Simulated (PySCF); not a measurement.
**A series of derivatives of [SiH3]CC[SiH2]C[SiH3]**

Parent skeleton `[SiH3:1][CH2:2][CH2:3][SiH2:4][CH2:5][SiH3:6]`; one hydrogen on atom 2 is replaced by X. Hydrogens on one atom are averaged.

[PySCF 2.14: GFN2-xTB structure; σ from GIAO-PBE0/pcSseg-1; no solvent; relativity neglected; single conformer; equivalent nuclei averaged]

Scale: TMS for ²⁹Si (σ = 349.16 ppm), ¹³C (σ = 186.93 ppm), ¹H (σ = 31.72 ppm) (reference shieldings calculated alike).

Parent (X = H): Si1 -66.7, C2 5.9, C3 13.3, Si4 -32.4, C5 -11.2, Si6 -74.9, H(Si1) 3.87, H(C2) 0.72, H(C3) 0.75 ppm. Effects are Δδ = δ(X) − δ(H), positive for deshielding.

**Question.** Order these by the shift of Si4, most shielded first.
A. X = COOH
B. X = CH2OH
C. X = vinyl
D. X = CN
E. X = CHF2

**Answer.** C (-16.6 ppm), B (-9.3 ppm), E (-7.0 ppm), A (-4.9 ppm), D (+0.9 ppm).

**Question.** Order these by the shift of H(C3), most shielded first.
A. X = CHF2
B. X = CN
C. X = COOH
D. X = vinyl

**Answer.** A (+0.00 ppm), B (+0.13 ppm), C (+0.34 ppm), D (+0.56 ppm).

**Question.** Order these by the shift of Si1, most shielded first.
A. X = vinyl
B. X = CHF2
C. X = CN
D. X = COOH
E. X = CH2OH

**Answer.** E (-6.8 ppm), B (+3.0 ppm), A (+4.7 ppm), C (+11.7 ppm), D (+15.9 ppm).

Time and hardware: 6 timed runs behind this (PBE0/pcSseg-1 NMR shielding; inputs of 20 to 24 atoms) took 34 s to 2.2 min of wall time each (median 1.7 min), on one thread of Arm Neoverse N1 or Arm Neoverse V1. The hosts were shared, so the times are rough.
